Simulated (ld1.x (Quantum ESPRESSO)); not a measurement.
# Building the TM potential for U (Z = 92) (PBE, fully relativistic).

ld1.x (Quantum ESPRESSO) 7.5 was run on this input:

```
&input
   title='U', zed=92., rel=2, dft='PBE', iswitch=3,
   config='[Rn] 5f3 6d1 7s2 7p0', rel_dist='average',
   nld=7, rlderiv=4.55, eminld=-4.0, emaxld=5.0, deld=0.02
 /
 &inputp
   pseudotype=2, tm=.true., lloc=-1, rcloc=4.00,
   nlcc=.true., rcore=0.95,
   file_pseudopw='U.UPF', file_wfcaegen='ae.wfc', file_wfcncgen='nc.wfc', file_beta='beta', file_chi='chi'
 /
4
7S  1  0   2.00   0.00  3.80  3.80  0.0
6P  2  1   6.00   0.00  3.05  3.05  0.0
6D  3  2   1.00   0.00  4.20  4.20  0.0
5F  4  3   3.00   0.00  1.95  1.95  0.0
 &test
   configts(1)='5f3 6p6 6d1 7s2 7p0'
 /
```

Command:

```bash
ld1.x < U.in > U.out
```

Resulting log (shortened: banner, matrices, multipoles, cross overlaps and the repeated all-electron block are left out):

```
Program LD1 v.7.5
 classical turning point too close to mesh           7           0          -1
 classical turning point too close to mesh           7           1           1
 classical turning point too close to mesh           7           1          -2
     --------------------------- All-electron run ----------------------------

     U
     dirac relativistic calculation

     atomic number is 92.00
     dft =PBE   lsd =0 sic =0 latt =0  beta=0.20 tr2=1.0E-14
     Exchange-correlation= PBE
                           (   1   4   3   4   0   0   0)
     mesh =1291 r(mesh) =  99.80432 a.u. xmin = -7.00 dx = 0.01250
     1 Ry =  13.60569312 eV, c = 137.03599908

     n l j   nl                  e(Ry)          e(Ha)          e(eV)
     Spin orbit split results
     1 0 0.5 1S 1( 2.00)     -8513.7369     -4256.8685   -115835.2920
     2 0 0.5 2S 1( 2.00)     -1589.9294      -794.9647    -21632.0918
     2 1 0.5 2P 1( 2.00)     -1532.6619      -766.3309    -20852.9273
     2 1 1.5 2P 1( 4.00)     -1251.1734      -625.5867    -17023.0816
     3 0 0.5 3S 1( 2.00)      -401.3102      -200.6551     -5460.1033
     3 1 0.5 3P 1( 2.00)      -375.3817      -187.6909     -5107.3283
     3 1 1.5 3P 1( 4.00)      -310.5203      -155.2601     -4224.8438
     4 0 0.5 4S 1( 2.00)      -102.2448       -51.1224     -1391.1119
     4 1 0.5 4P 1( 2.00)       -90.5814       -45.2907     -1232.4228
     4 1 1.5 4P 1( 4.00)       -73.6730       -36.8365     -1002.3727
     3 2 1.5 3D 1( 4.00)      -269.6540      -134.8270     -3668.8302
     3 2 2.5 3D 1( 6.00)      -256.5038      -128.2519     -3489.9121
     5 0 0.5 5S 1( 2.00)       -22.6969       -11.3485      -308.8076
     5 1 0.5 5P 1( 2.00)       -18.1795        -9.0898      -247.3452
     5 1 1.5 5P 1( 4.00)       -14.1845        -7.0922      -192.9897
     4 2 1.5 4D 1( 4.00)       -55.1548       -27.5774      -750.4191
     4 2 2.5 4D 1( 6.00)       -52.0473       -26.0237      -708.1399
     6 0 0.5 6S 1( 2.00)        -3.4987        -1.7494       -47.6024
     5 2 1.5 5D 1( 4.00)        -7.5913        -3.7956      -103.2845
     5 2 2.5 5D 1( 6.00)        -6.9992        -3.4996       -95.2291
     4 3 2.5 4F 1( 6.00)       -27.7177       -13.8589      -377.1186
     4 3 3.5 4F 1( 8.00)       -26.9083       -13.4541      -366.1060
     6 1 0.5 6P 1( 2.00)        -2.1976        -1.0988       -29.8993
     6 1 1.5 6P 1( 4.00)        -1.5461        -0.7731       -21.0364
     5 3 2.5 5F 1( 1.29)        -0.2718        -0.1359        -3.6974
     5 3 3.5 5F 1( 1.71)        -0.2108        -0.1054        -2.8684
     6 2 1.5 6D 1( 0.40)        -0.1937        -0.0968        -2.6350
     6 2 2.5 6D 1( 0.60)        -0.1576        -0.0788        -2.1443
     7 0 0.5 7S 1( 2.00)        -0.3118        -0.1559        -4.2421
     7 1 0.5 7P 1( 0.00)        -0.1170        -0.0585        -1.5923
     7 1 1.5 7P 1( 0.00)        -0.0753        -0.0377        -1.0250
     Averaged results
     1 0     1S 1( 2.00)     -8513.7369     -4256.8685   -115835.2920
     2 0     2S 1( 2.00)     -1589.9294      -794.9647    -21632.0918
     2 1     2P 1( 6.00)     -1345.0029      -672.5015    -18299.6969
     3 0     3S 1( 2.00)      -401.3102      -200.6551     -5460.1033
     3 1     3P 1( 6.00)      -332.1408      -166.0704     -4519.0053
     4 0     4S 1( 2.00)      -102.2448       -51.1224     -1391.1119
     4 1     4P 1( 6.00)       -79.3092       -39.6546     -1079.0561
     3 2     3D 1(10.00)      -261.7639      -130.8820     -3561.4793
     5 0     5S 1( 2.00)       -22.6969       -11.3485      -308.8076
     5 1     5P 1( 6.00)       -15.5162        -7.7581      -211.1082
     4 2     4D 1(10.00)       -53.2903       -26.6452      -725.0516
     6 0     6S 1( 2.00)        -3.4987        -1.7494       -47.6024
     5 2     5D 1(10.00)        -7.2360        -3.6180       -98.4513
     4 3     4F 1(14.00)       -27.2552       -13.6276      -370.8257
     6 1     6P 1( 6.00)        -1.7633        -0.8816       -23.9907
     5 3     5F 1( 3.00)        -0.2369        -0.1185        -3.2237
     6 2     6D 1( 1.00)        -0.1720        -0.0860        -2.3406
     7 0     7S 1( 2.00)        -0.3118        -0.1559        -4.2421
     7 1     7P 1( 0.00)        -0.0892        -0.0446        -1.2141

     final scf error:  3.1E-15 reached in  30 iterations

     Etot =  -56165.764039 Ry,  -28082.882020 Ha, -764174.149535 eV

     Ekin =   68935.568485 Ry,   34467.784243 Ha,  937916.190071 eV
     Encl = -145090.380266 Ry,  -72545.190133 Ha,-1974055.188998 eV
     Eh   =   20946.396324 Ry,   10473.198162 Ha,  284990.240415 eV
     Exc  =    -957.348582 Ry,    -478.674291 Ha,  -13025.391023 eV

     normalization and overlap integrals

     s(1S/1S) =  1.000000  <r> =   0.0136  <r2> =    0.0003  r(max) =   0.0082
     s(2S/2S) =  1.000000  <r> =   0.0565  <r2> =    0.0039  r(max) =   0.0481
     s(2P/2P) =  1.000000  <r> =   0.0458  <r2> =    0.0027  r(max) =   0.0352
     s(2P/2P) =  1.000000  <r> =   0.0560  <r2> =    0.0038  r(max) =   0.0435
     s(3S/3S) =  1.000000  <r> =   0.1471  <r2> =    0.0249  r(max) =   0.1375
     s(3P/3P) =  1.000000  <r> =   0.1382  <r2> =    0.0224  r(max) =   0.1275
     s(3P/3P) =  1.000000  <r> =   0.1566  <r2> =    0.0285  r(max) =   0.1445
     s(4S/4S) =  1.000000  <r> =   0.3199  <r2> =    0.1157  r(max) =   0.3060
     s(4P/4P) =  1.000000  <r> =   0.3183  <r2> =    0.1155  r(max) =   0.3022
     s(4P/4P) =  1.000000  <r> =   0.3548  <r2> =    0.1430  r(max) =   0.3339
     s(3D/3D) =  1.000000  <r> =   0.1351  <r2> =    0.0214  r(max) =   0.1112
     s(3D/3D) =  1.000000  <r> =   0.1405  <r2> =    0.0230  r(max) =   0.1154
     s(5S/5S) =  1.000000  <r> =   0.6677  <r2> =    0.4984  r(max) =   0.6317
     s(5P/5P) =  1.000000  <r> =   0.6950  <r2> =    0.5424  r(max) =   0.6559
     s(5P/5P) =  1.000000  <r> =   0.7741  <r2> =    0.6725  r(max) =   0.7249
     s(4D/4D) =  1.000000  <r> =   0.3517  <r2> =    0.1425  r(max) =   0.3217
     s(4D/4D) =  1.000000  <r> =   0.3626  <r2> =    0.1513  r(max) =   0.3339
     s(6S/6S) =  1.000000  <r> =   1.4742  <r2> =    2.4280  r(max) =   1.3542
     s(5D/5D) =  1.000000  <r> =   0.8681  <r2> =    0.8561  r(max) =   0.7813
     s(5D/5D) =  1.000000  <r> =   0.8963  <r2> =    0.9126  r(max) =   0.8112
     s(4F/4F) =  1.000000  <r> =   0.3521  <r2> =    0.1453  r(max) =   0.2839
     s(4F/4F) =  1.000000  <r> =   0.3575  <r2> =    0.1496  r(max) =   0.2874
     s(6P/6P) =  1.000000  <r> =   1.6513  <r2> =    3.0667  r(max) =   1.4780
     s(6P/6P) =  1.000000  <r> =   1.8930  <r2> =    4.0399  r(max) =   1.6748
     s(5F/5F) =  1.000000  <r> =   1.4780  <r2> =    2.7675  r(max) =   1.0547
     s(5F/5F) =  1.000000  <r> =   1.5347  <r2> =    3.0199  r(max) =   1.0679
     s(6D/6D) =  1.000000  <r> =   3.1613  <r2> =   11.9966  r(max) =   2.3472
     s(6D/6D) =  1.000000  <r> =   3.3900  <r2> =   13.8698  r(max) =   2.4675
     s(7S/7S) =  1.000000  <r> =   4.0670  <r2> =   18.7098  r(max) =   3.5016
     s(7P/7P) =  1.000000  <r> =   5.4171  <r2> =   33.7211  r(max) =   4.4403
     s(7P/7P) =  1.000000  <r> =   6.3832  <r2> =   46.8952  r(max) =   5.1588

     ------------------------ End of All-electron run ------------------------

     --------------------- Generating NC pseudopotential ---------------------

      Generating local potential from pseudized AE potential:
      Matching radius rcloc =   4.0000

      Local pseudo, rcloc= 3.968 Estimated cut-off energy=     1.54 Ry

      Computing core charge for nlcc:

       r > 0.95 : true rho core
       r < 0.95 : rho core = a sin(br)/r    a=  38.35  b=   2.65

      Integrated core pseudo-charge :  21.35

     Fully relativistic calculation: |psi|^2

     Wfc 7S LC norm =  0.99996401 SC norm =  0.00003516 missing  0.00000083

     Wfc 6P LC norm =  0.99976872 SC norm =  0.00023128 missing  0.00000000

     Wfc 6P LC norm =  0.99982359 SC norm =  0.00017640 missing  0.00000001

     Wfc 6D LC norm =  0.99993654 SC norm =  0.00006345 missing  0.00000001

     Wfc 6D LC norm =  0.99994496 SC norm =  0.00005393 missing  0.00000111

     Wfc 5F LC norm =  0.99970591 SC norm =  0.00029409 missing  0.00000000

     Wfc 5F LC norm =  0.99972159 SC norm =  0.00027833 missing  0.00000008

      Wfc   7S  rcut= 3.774  Using Troullier-Martins method

      Wfc   6P  rcut= 3.014  Using Troullier-Martins method

      Wfc   6P  rcut= 3.014  Using Troullier-Martins method

      Wfc   6D  rcut= 4.171  Using Troullier-Martins method

      Wfc   6D  rcut= 4.171  Using Troullier-Martins method

      Wfc   5F  rcut= 1.970  Using Troullier-Martins method

      Wfc   5F  rcut= 1.970  Using Troullier-Martins method

     ------------------- End of pseudopotential generation -------------------

 classical turning point too close to mesh           7           0          -1
 classical turning point too close to mesh           7           1           1
 classical turning point too close to mesh           7           1          -2
     Computing logarithmic derivative in   4.52438
     Computing logarithmic derivative in   4.52438
     Computing the partial wave expansion
     R is outside the sphere for l=    0 j= 0.50
     R is outside the sphere for l=    1 j= 0.50
     R is outside the sphere for l=    1 j= 1.50
     R is outside the sphere for l=    2 j= 1.50
     R is outside the sphere for l=    2 j= 2.50
     R is outside the sphere for l=    3 j= 2.50
     R is outside the sphere for l=    3 j= 3.50

     ---------------------- Testing the pseudopotential ----------------------

     U
     dirac relativistic calculation

     atomic number is 92.00   valence charge is 12.00
     dft =PBE   lsd =0 sic =0 latt =0  beta=0.20 tr2=1.0E-14
     mesh =1291 r(mesh) =  99.80432 xmin = -7.00 dx = 0.01250

     n l  j  nl             e AE (Ry)       e PS (Ry)    De AE-PS (Ry)
     4 3 2.5 5F   1( 1.29)       -0.27175       -0.27174       -0.00001
     4 3 3.5 5F   1( 1.71)       -0.21082       -0.21083        0.00001
     2 1 0.5 6P   1( 2.00)       -2.19756       -2.19756       -0.00000
     2 1 1.5 6P   1( 4.00)       -1.54614       -1.54614        0.00000
     3 2 1.5 6D   1( 0.40)       -0.19367       -0.19367       -0.00000
     3 2 2.5 6D   1( 0.60)       -0.15761       -0.15761        0.00000
     1 0 0.5 7S   1( 2.00)       -0.31179       -0.31179        0.00000
     3 1 0.5 7P   1( 0.00)       -0.11703       -0.09719       -0.01984  !
     3 1 1.5 7P   1( 0.00)       -0.07533       -0.06876       -0.00658  !

     eps = 2.8E-15  iter =  9

     Etot =  -56165.764039 Ry,  -28082.882020 Ha, -764174.149535 eV
     Etotps =  -118.581193 Ry,     -59.290596 Ha,   -1613.379319 eV

     Ekin =      42.310692 Ry,      21.155346 Ha,     575.666297 eV
     Encl =    -124.405128 Ry,     -62.202564 Ha,   -1692.618001 eV
     Ehrt =      60.954052 Ry,      30.477026 Ha,     829.322130 eV
     Ecxc =     -61.205520 Ry,     -30.602760 Ha,    -832.743520 eV
     (Ecc =     -47.215199 Ry,     -23.607600 Ha,    -642.395513 eV)
     Epseu=     -36.235289 Ry,     -18.117645 Ha,    -493.006226 eV

     ---------------------- End of pseudopotential test ----------------------
```

Generation and configuration tests took about 2.7 s on one core of a shared server CPU.

Transferability test of the new file with ld1.x, input:

```
&input
   title='U', zed=92., rel=2, dft='PBE', iswitch=2,
   config='[Rn] 5f3 6d1 7s2 7p0', rel_dist='average'
 /
 &test
   file_pseudo='U.UPF', nconf=8,
   configts(1)='5f3 6p6 6d1 7s2 7p0',
   configts(2)='5f3 6p6 6d1 7s1 7p0',
   configts(3)='5f3 6p6 6d1 7s0 7p0',
   configts(4)='5f3 6p6 6d0 7s0 7p0',
   configts(5)='5f2 6p6 6d1 7s2 7p0',
   configts(6)='5f4 6p6 6d0 7s1 7p0',
   configts(7)='5f3 6p6 6d1.5 7s1.5 7p0',
   configts(8)='5f2 6p6 6d2 7s2 7p0'
 /
```

```bash
ld1.x < U.test.in > U.test.out
```

Pseudopotential blocks of its output, shortened (energy terms left out; the distinct warnings before each block abridged to one line each):

```
     ---------------------- Testing the pseudopotential ----------------------

     n l  j  nl             e AE (Ry)       e PS (Ry)    De AE-PS (Ry)
     4 3 2.5 5F   1( 1.29)       -0.27175       -0.27174       -0.00001
     4 3 3.5 5F   1( 1.71)       -0.21082       -0.21083        0.00001
     2 1 0.5 6P   1( 2.00)       -2.19756       -2.19756       -0.00000
     2 1 1.5 6P   1( 4.00)       -1.54614       -1.54614        0.00000
     3 2 1.5 6D   1( 0.40)       -0.19367       -0.19367       -0.00000
     3 2 2.5 6D   1( 0.60)       -0.15761       -0.15761        0.00000
     1 0 0.5 7S   1( 2.00)       -0.31179       -0.31179        0.00000
     3 1 0.5 7P   1( 0.00)       -0.11703       -0.09719       -0.01984  !
     3 1 1.5 7P   1( 0.00)       -0.07533       -0.06876       -0.00658  !

     eps = 2.6E-15  iter =  9

     Etot =  -56165.764039 Ry,  -28082.882020 Ha, -764174.149534 eV
     Etotps =  -118.581193 Ry,     -59.290596 Ha,   -1613.379320 eV

     ---------------------- End of pseudopotential test ----------------------

          Warning: n=2, l=1 expected 0 nodes, found 1
     ---------------------- Testing the pseudopotential ----------------------

     n l  j  nl             e AE (Ry)       e PS (Ry)    De AE-PS (Ry)
     4 3 2.5 5F   1( 1.29)       -0.71436       -0.70820       -0.00616  !
     4 3 3.5 5F   1( 1.71)       -0.65284       -0.64694       -0.00590  !
     2 1 0.5 6P   1( 2.00)       -2.64325       -2.63829       -0.00496
     2 1 1.5 6P   1( 4.00)       -1.99087       -1.98707       -0.00379
     3 2 1.5 6D   1( 0.40)       -0.60464       -0.60377       -0.00087
     3 2 2.5 6D   1( 0.60)       -0.56156       -0.56085       -0.00071
     1 0 0.5 7S   1( 1.00)       -0.68289       -0.68354        0.00065
     3 1 0.5 7P   1( 0.00)       -0.44451       -0.41092       -0.03359  !
     3 1 1.5 7P   1( 0.00)       -0.37623       -0.36288       -0.01335  !

     eps = 4.6E-15  iter =  9

     Etot =  -56165.270474 Ry,  -28082.635237 Ha, -764167.434245 eV
     Etotps =  -118.087410 Ry,     -59.043705 Ha,   -1606.661062 eV
     dEtot_ae =       0.493565 Ry
     dEtot_ps =       0.493783 Ry,   Delta E=      -0.000218 Ry

     ---------------------- End of pseudopotential test ----------------------

          Warning: n=4, l=3 expected 0 nodes, found 1
     ---------------------- Testing the pseudopotential ----------------------

     n l  j  nl             e AE (Ry)       e PS (Ry)    De AE-PS (Ry)
     4 3 2.5 5F   1( 1.29)       -1.22433       -1.21328       -0.01105  !
     4 3 3.5 5F   1( 1.71)       -1.16193       -1.15142       -0.01052  !
     2 1 0.5 6P   1( 2.00)       -3.15631       -3.14829       -0.00802  !
     2 1 1.5 6P   1( 4.00)       -2.49979       -2.49428       -0.00550  !
     3 2 1.5 6D   1( 0.40)       -1.07078       -1.07058       -0.00020
     3 2 2.5 6D   1( 0.60)       -1.02068       -1.02084        0.00016
     1 0 0.5 7S   1( 0.00)       -1.09465       -1.09890        0.00425
     3 1 0.5 7P   1( 0.00)       -0.81498       -0.76692       -0.04806  !
     3 1 1.5 7P   1( 0.00)       -0.72031       -0.69978       -0.02053  !

     eps = 8.9E-15  iter =  8

     Etot =  -56164.384964 Ry,  -28082.192482 Ha, -764155.386268 eV
     Etotps =  -117.199857 Ry,     -58.599928 Ha,   -1594.585288 eV
     dEtot_ae =       1.379075 Ry
     dEtot_ps =       1.381336 Ry,   Delta E=      -0.002261 Ry

     ---------------------- End of pseudopotential test ----------------------

          ---------------------- Testing the pseudopotential ----------------------

     n l  j  nl             e AE (Ry)       e PS (Ry)    De AE-PS (Ry)
     4 3 2.5 5F   1( 1.29)       -1.91190       -1.89866       -0.01323  !
     4 3 3.5 5F   1( 1.71)       -1.84758       -1.83494       -0.01264  !
     2 1 0.5 6P   1( 2.00)       -3.84344       -3.83411       -0.00932  !
     2 1 1.5 6P   1( 4.00)       -3.17052       -3.16489       -0.00563  !
     3 2 1.5 6D   1( 0.00)       -1.66772       -1.66561       -0.00211
     3 2 2.5 6D   1( 0.00)       -1.60747       -1.60620       -0.00128
     1 0 0.5 7S   1( 0.00)       -1.60227       -1.61263        0.01037  !
     3 1 0.5 7P   1( 0.00)       -1.26930       -1.19567       -0.07363  !
     3 1 1.5 7P   1( 0.00)       -1.13826       -1.10408       -0.03418  !

     eps = 4.1E-15  iter =  7

     Etot =  -56163.053720 Ry,  -28081.526860 Ha, -764137.273767 eV
     Etotps =  -115.869258 Ry,     -57.934629 Ha,   -1576.481572 eV
     dEtot_ae =       2.710319 Ry
     dEtot_ps =       2.711934 Ry,   Delta E=      -0.001615 Ry

     ---------------------- End of pseudopotential test ----------------------

          ---------------------- Testing the pseudopotential ----------------------

     n l  j  nl             e AE (Ry)       e PS (Ry)    De AE-PS (Ry)
     4 3 2.5 5F   1( 0.86)       -1.05292       -1.04996       -0.00296
     4 3 3.5 5F   1( 1.14)       -0.98469       -0.98126       -0.00343
     2 1 0.5 6P   1( 2.00)       -2.93091       -2.93742        0.00650  !
     2 1 1.5 6P   1( 4.00)       -2.23785       -2.24026        0.00241
     3 2 1.5 6D   1( 0.40)       -0.75098       -0.73929       -0.01169  !
     3 2 2.5 6D   1( 0.60)       -0.69760       -0.68669       -0.01090  !
     1 0 0.5 7S   1( 2.00)       -0.77039       -0.76137       -0.00902  !
     3 1 0.5 7P   1( 0.00)       -0.50426       -0.45672       -0.04754  !
     3 1 1.5 7P   1( 0.00)       -0.42193       -0.40216       -0.01977  !

     eps = 5.7E-15  iter = 15

     Etot =  -56165.154598 Ry,  -28082.577299 Ha, -764165.857670 eV
     Etotps =  -117.967631 Ry,     -58.983815 Ha,   -1605.031380 eV
     dEtot_ae =       0.609441 Ry
     dEtot_ps =       0.613562 Ry,   Delta E=      -0.004122 Ry

     ---------------------- End of pseudopotential test ----------------------

          ---------------------- Testing the pseudopotential ----------------------

     n l  j  nl             e AE (Ry)       e PS (Ry)    De AE-PS (Ry)
     4 3 2.5 5F   1( 1.71)       -0.51017       -0.48602       -0.02415  !
     4 3 3.5 5F   1( 2.29)       -0.45471       -0.43183       -0.02288  !
     2 1 0.5 6P   1( 2.00)       -2.47087       -2.44554       -0.02533  !
     2 1 1.5 6P   1( 4.00)       -1.84695       -1.82983       -0.01712  !
     3 2 1.5 6D   1( 0.00)       -0.53054       -0.53157        0.00103
     3 2 2.5 6D   1( 0.00)       -0.49389       -0.49511        0.00121
     1 0 0.5 7S   1( 1.00)       -0.64028       -0.64754        0.00726  !
     3 1 0.5 7P   1( 0.00)       -0.41735       -0.38934       -0.02801  !
     3 1 1.5 7P   1( 0.00)       -0.35576       -0.34436       -0.01140  !

     eps = 9.7E-15  iter = 10

     Etot =  -56165.303088 Ry,  -28082.651544 Ha, -764167.877980 eV
     Etotps =  -118.104739 Ry,     -59.052370 Ha,   -1606.896835 eV
     dEtot_ae =       0.460951 Ry
     dEtot_ps =       0.476454 Ry,   Delta E=      -0.015503 Ry

     ---------------------- End of pseudopotential test ----------------------

          ---------------------- Testing the pseudopotential ----------------------

     n l  j  nl             e AE (Ry)       e PS (Ry)    De AE-PS (Ry)
     4 3 2.5 5F   1( 1.29)       -0.24131       -0.23877       -0.00255
     4 3 3.5 5F   1( 1.71)       -0.18070       -0.17827       -0.00242
     2 1 0.5 6P   1( 2.00)       -2.16633       -2.16462       -0.00171
     2 1 1.5 6P   1( 4.00)       -1.51733       -1.51587       -0.00146
     3 2 1.5 6D   1( 0.60)       -0.17546       -0.17541       -0.00005
     3 2 2.5 6D   1( 0.90)       -0.14088       -0.14085       -0.00003
     1 0 0.5 7S   1( 1.50)       -0.29949       -0.29993        0.00044
     3 1 0.5 7P   1( 0.00)       -0.11020       -0.09193       -0.01827  !
     3 1 1.5 7P   1( 0.00)       -0.07126       -0.06531       -0.00595  !

     eps = 8.5E-15  iter =  9

     Etot =  -56165.692882 Ry,  -28082.846441 Ha, -764173.181388 eV
     Etotps =  -118.509909 Ry,     -59.254955 Ha,   -1612.409457 eV
     dEtot_ae =       0.071157 Ry
     dEtot_ps =       0.071284 Ry,   Delta E=      -0.000126 Ry

     ---------------------- End of pseudopotential test ----------------------

          ---------------------- Testing the pseudopotential ----------------------

     n l  j  nl             e AE (Ry)       e PS (Ry)    De AE-PS (Ry)
     4 3 2.5 5F   1( 0.86)       -0.49325       -0.50972        0.01647  !
     4 3 3.5 5F   1( 1.14)       -0.42605       -0.44175        0.01570  !
     2 1 0.5 6P   1( 2.00)       -2.37220       -2.39590        0.02370  !
     2 1 1.5 6P   1( 4.00)       -1.68814       -1.70496        0.01681  !
     3 2 1.5 6D   1( 0.80)       -0.25516       -0.25404       -0.00112
     3 2 2.5 6D   1( 1.20)       -0.21102       -0.21003       -0.00100
     1 0 0.5 7S   1( 2.00)       -0.33800       -0.33352       -0.00448
     3 1 0.5 7P   1( 0.00)       -0.12673       -0.10334       -0.02339  !
     3 1 1.5 7P   1( 0.00)       -0.07951       -0.07261       -0.00689  !

     eps = 3.4E-15  iter = 14

     Etot =  -56165.620423 Ry,  -28082.810211 Ha, -764172.195538 eV
     Etotps =  -118.428237 Ry,     -59.214119 Ha,   -1611.298254 eV
     dEtot_ae =       0.143616 Ry
     dEtot_ps =       0.152956 Ry,   Delta E=      -0.009339 Ry

     ---------------------- End of pseudopotential test ----------------------
```
